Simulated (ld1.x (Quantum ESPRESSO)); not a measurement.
**Pseudopotential generation for Co: PAW, LDA (PZ), scalar-relativistic.**

The input file (ld1.x (Quantum ESPRESSO) 7.5):

```
&input
   title='Co', zed=27., rel=1, dft='PZ', iswitch=3,
   config='[Ar] 3d7 4s1.75 4p0.25 4f-2',
   nld=4, rlderiv=2.50, eminld=-7.0, emaxld=5.0, deld=0.02
 /
 &inputp
   pseudotype=3, lpaw=.true., tm=.true., lloc=-1, rcloc=2.00,
   nlcc=.true., rcore=0.65,
   which_augfun='PSQ', rmatch_augfun_nc=.true.,
   file_pseudopw='Co.UPF', file_wfcaegen='ae.wfc', file_wfcncgen='nc.wfc', file_beta='beta', file_chi='chi', file_wfcusgen='us.wfc'
 /
8
4S  1  0   1.75   0.00  1.55  2.10  0.0
4S  1  0   0.00  -0.05  1.55  2.10  0.0
3P  2  1   6.00   0.00  1.15  1.55  0.0
4P  3  1   0.25   0.00  1.15  1.55  0.0
3D  3  2   7.00   0.00  1.05  1.25  0.0
3D  3  2   0.00   3.15  1.05  1.25  0.0
4F  4  3  -2.00   0.15  1.95  2.30  0.0
4F  4  3  -2.00   1.25  1.95  2.30  0.0
 &test
   configts(1)='3p6 3d7 4s1.75 4p0.25'
 /
```

Command:

```bash
ld1.x < Co.in > Co.out
```

Output (shortened: banner, matrices, multipoles, cross overlaps and the repeated all-electron block are left out):

```
Program LD1 v.7.5
     --------------------------- All-electron run ----------------------------

     Co
     scalar relativistic calculation

     atomic number is 27.00
     dft =PZ   lsd =0 sic =0 latt =0  beta=0.20 tr2=1.0E-14
     Exchange-correlation= PZ
                           (   1   1   0   0   0   0   0)
     mesh =1193 r(mesh) =  99.89935 a.u. xmin = -7.00 dx = 0.01250
     1 Ry =  13.60569312 eV, c = 137.03599908

     n l     nl                  e(Ry)          e(Ha)          e(eV)
     1 0     1S 1( 2.00)      -556.9171      -278.4585     -7577.2427
     2 0     2S 1( 2.00)       -65.9697       -32.9849      -897.5636
     2 1     2P 1( 6.00)       -56.5885       -28.2943      -769.9262
     3 0     3S 1( 2.00)        -7.5234        -3.7617      -102.3612
     3 1     3P 1( 6.00)        -4.8513        -2.4256       -66.0047
     3 2     3D 1( 7.00)        -0.6569        -0.3285        -8.9379
     4 0     4S 1( 1.75)        -0.4409        -0.2205        -5.9991
     4 1     4P 1( 0.25)        -0.1210        -0.0605        -1.6460

     final scf error:  7.3E-15 reached in  27 iterations

     Etot =   -2781.467950 Ry,   -1390.733975 Ha,  -37843.799366 eV

     Ekin =    2816.130272 Ry,    1408.065136 Ha,   38315.404274 eV
     Encl =   -6667.298655 Ry,   -3333.649327 Ha,  -90713.219458 eV
     Eh   =    1183.456275 Ry,     591.728138 Ha,   16101.742903 eV
     Exc  =    -113.755843 Ry,     -56.877921 Ha,   -1547.727084 eV

     normalization and overlap integrals

     s(1S/1S) =  1.000000  <r> =   0.0563  <r2> =    0.0043  r(max) =   0.0370
     s(2S/2S) =  1.000000  <r> =   0.2560  <r2> =    0.0774  r(max) =   0.2131
     s(2P/2P) =  1.000000  <r> =   0.2252  <r2> =    0.0623  r(max) =   0.1723
     s(3S/3S) =  1.000000  <r> =   0.7752  <r2> =    0.6947  r(max) =   0.6731
     s(3P/3P) =  1.000000  <r> =   0.8170  <r2> =    0.7892  r(max) =   0.6816
     s(3D/3D) =  1.000000  <r> =   1.0680  <r2> =    1.5433  r(max) =   0.6648
     s(4S/4S) =  1.000000  <r> =   2.8482  <r2> =    9.4633  r(max) =   2.2914
     s(4P/4P) =  1.000000  <r> =   4.2297  <r2> =   21.6034  r(max) =   3.1714

     ------------------------ End of All-electron run ------------------------

     --------------------- Generating PAW atomic setup --------------------

      Generating local potential from pseudized AE potential:
      Matching radius rcloc =   2.0000

      Local pseudo, rcloc= 2.022 Estimated cut-off energy=     5.99 Ry

      Computing core charge for nlcc:

       r > 0.66 : true rho core
       r < 0.66 : rho core = a sin(br)/r    a=   6.54  b=   3.34

      Integrated core pseudo-charge :   2.53
      Wfc-us  4S rcutus= 2.126  Estimated cut-off energy=     9.60 Ry
      Wfc-us  4S rcutus= 2.126  Estimated cut-off energy=    10.15 Ry
      Wfc-us  3P rcutus= 1.536  Estimated cut-off energy=    36.41 Ry
      Wfc-us  4P rcutus= 1.536  Estimated cut-off energy=    69.10 Ry
      Wfc-us  3D rcutus= 1.258  Estimated cut-off energy=    72.80 Ry
      Wfc-us  3D rcutus= 1.258  Estimated cut-off energy=   127.84 Ry
      Wfc-us  4F rcutus= 2.291  Estimated cut-off energy=    26.38 Ry
      Wfc-us  4F rcutus= 2.291  Estimated cut-off energy=    27.21 Ry

     Required augmentation: PSQ   radius:    2.300000

     Q pseudized with Bessel functions
     Expected ecutrho=     417.9753 due to l1=  2   l2=  3

     Estimated PAW energy = -299.386577 Ryd

     ------------------- End of pseudopotential generation -------------------

     Computing logarithmic derivative in   2.48540
     Computing logarithmic derivative in   2.48540
     Computing the partial wave expansion
     R is outside the sphere for l=    0 j= 0.00
     R is outside the sphere for l=    0 j= 0.00
     R is outside the sphere for l=    1 j= 0.00
     R is outside the sphere for l=    1 j= 0.00
     R is outside the sphere for l=    2 j= 0.00
     R is outside the sphere for l=    2 j= 0.00
     R is outside the sphere for l=    3 j= 0.00
     R is outside the sphere for l=    3 j= 0.00

     ---------------------- Testing the pseudopotential ----------------------

     Co
     scalar relativistic calculation

     atomic number is 27.00   valence charge is 15.00
     dft = SLA  PZ   NOGX NOGC   lsd =0 sic =0 latt =0  beta=0.20 tr2=1.0E-14
     mesh =1193 r(mesh) =  99.89935 xmin = -7.00 dx = 0.01250

     n l     nl             e AE (Ry)        e PS (Ry)    De AE-PS (Ry)
     2 1     3P   1( 6.00)       -4.85126       -4.85126       -0.00000
     3 2     3D   1( 7.00)       -0.65692       -0.65692        0.00000
     1 0     4S   1( 1.75)       -0.44092       -0.44093        0.00000
     3 1     4P   1( 0.25)       -0.12098       -0.12098       -0.00000

     eps = 5.4E-15  iter =  4

     Etot =   -2781.467950 Ry,   -1390.733975 Ha,  -37843.799366 eV
     Etotps =  -299.386582 Ry,    -149.693291 Ha,   -4073.361966 eV

     Ekin =     270.378423 Ry,     135.189212 Ha,    3678.685853 eV
     Encl =    -643.448889 Ry,    -321.724445 Ha,   -8754.568127 eV
     Ehrt =     187.439729 Ry,      93.719864 Ha,    2550.247429 eV
     Ecxc =    -113.755845 Ry,     -56.877923 Ha,   -1547.727121 eV
     (Ecc =      -3.326968 Ry,      -1.663484 Ha,     -45.265700 eV)

     ---------------------- End of pseudopotential test ----------------------
```

Generation and configuration tests took about 1.7 s on one core of a shared server CPU.

Transferability test of the new file with ld1.x, input:

```
&input
   title='Co', zed=27., rel=1, dft='PZ', iswitch=2,
   config='[Ar] 3d7 4s1.75 4p0.25 4f-2'
 /
 &test
   file_pseudo='Co.UPF', nconf=10,
   configts(1)='3p6 3d7 4s1.75 4p0.25',
   configts(2)='3p6 3d7 4s2 4p0',
   configts(3)='3p6 3d7 4s1 4p0',
   configts(4)='3p6 3d7 4s0 4p0',
   configts(5)='3p6 3d6 4s2 4p1',
   configts(6)='3p6 3d8 4s1 4p0',
   configts(7)='3p6 3d8 4s0 4p0',
   configts(8)='3p6 3d7 4s0 4p2',
   configts(9)='3p6 3d7 4s1.75 4p0.25', lsdts(9)=1,
   configts(10)='3p6 3d7 4s2 4p0', lsdts(10)=1
 /
```

```bash
ld1.x < Co.test.in > Co.test.out
```

Pseudopotential blocks of its output, shortened (energy terms left out):

```
     ---------------------- Testing the pseudopotential ----------------------

     n l     nl             e AE (Ry)        e PS (Ry)    De AE-PS (Ry)
     2 1     3P   1( 6.00)       -4.85126       -4.85126       -0.00000
     3 2     3D   1( 7.00)       -0.65692       -0.65692        0.00000
     1 0     4S   1( 1.75)       -0.44092       -0.44093        0.00000
     3 1     4P   1( 0.25)       -0.12098       -0.12098       -0.00000

     eps = 5.5E-15  iter =  4

     Etot =   -2781.467950 Ry,   -1390.733975 Ha,  -37843.799366 eV
     Etotps =  -299.386582 Ry,    -149.693291 Ha,   -4073.361966 eV

     ---------------------- End of pseudopotential test ----------------------

          ---------------------- Testing the pseudopotential ----------------------

     n l     nl             e AE (Ry)        e PS (Ry)    De AE-PS (Ry)
     2 1     3P   1( 6.00)       -4.81507       -4.81511        0.00005
     3 2     3D   1( 7.00)       -0.62172       -0.62175        0.00003
     1 0     4S   1( 2.00)       -0.41749       -0.41749       -0.00001
     3 1     4P   1( 0.00)       -0.10222       -0.10221       -0.00001

     eps = 8.1E-15  iter = 11

     Etot =   -2781.547307 Ry,   -1390.773653 Ha,  -37844.879062 eV
     Etotps =  -299.465941 Ry,    -149.732970 Ha,   -4074.441688 eV
     dEtot_ae =      -0.079356 Ry
     dEtot_ps =      -0.079358 Ry,   Delta E=       0.000002 Ry

     ---------------------- End of pseudopotential test ----------------------

          ---------------------- Testing the pseudopotential ----------------------

     n l     nl             e AE (Ry)        e PS (Ry)    De AE-PS (Ry)
     2 1     3P   1( 6.00)       -5.46999       -5.46980       -0.00019
     3 2     3D   1( 7.00)       -1.27044       -1.27029       -0.00016
     1 0     4S   1( 1.00)       -0.96136       -0.96140        0.00004
     3 1     4P   1( 0.00)       -0.56452       -0.56450       -0.00003

     eps = 6.5E-16  iter =  9

     Etot =   -2780.864088 Ry,   -1390.432044 Ha,  -37835.583398 eV
     Etotps =  -298.782649 Ry,    -149.391324 Ha,   -4065.145030 eV
     dEtot_ae =       0.603863 Ry
     dEtot_ps =       0.603934 Ry,   Delta E=      -0.000071 Ry

     ---------------------- End of pseudopotential test ----------------------

          ---------------------- Testing the pseudopotential ----------------------

     n l     nl             e AE (Ry)        e PS (Ry)    De AE-PS (Ry)
     2 1     3P   1( 6.00)       -6.22460       -6.22413       -0.00047
     3 2     3D   1( 7.00)       -2.01329       -2.01289       -0.00040
     1 0     4S   1( 0.00)       -1.55191       -1.55210        0.00020
     3 1     4P   1( 0.00)       -1.08071       -1.08073        0.00002

     eps = 6.9E-16  iter = 12

     Etot =   -2779.608381 Ry,   -1389.804191 Ha,  -37818.498637 eV
     Etotps =  -297.526725 Ry,    -148.763362 Ha,   -4048.057313 eV
     dEtot_ae =       1.859569 Ry
     dEtot_ps =       1.859858 Ry,   Delta E=      -0.000288 Ry

     ---------------------- End of pseudopotential test ----------------------
```

The test run then stopped with an error in new_paw_hamiltonian: “negative rho”.
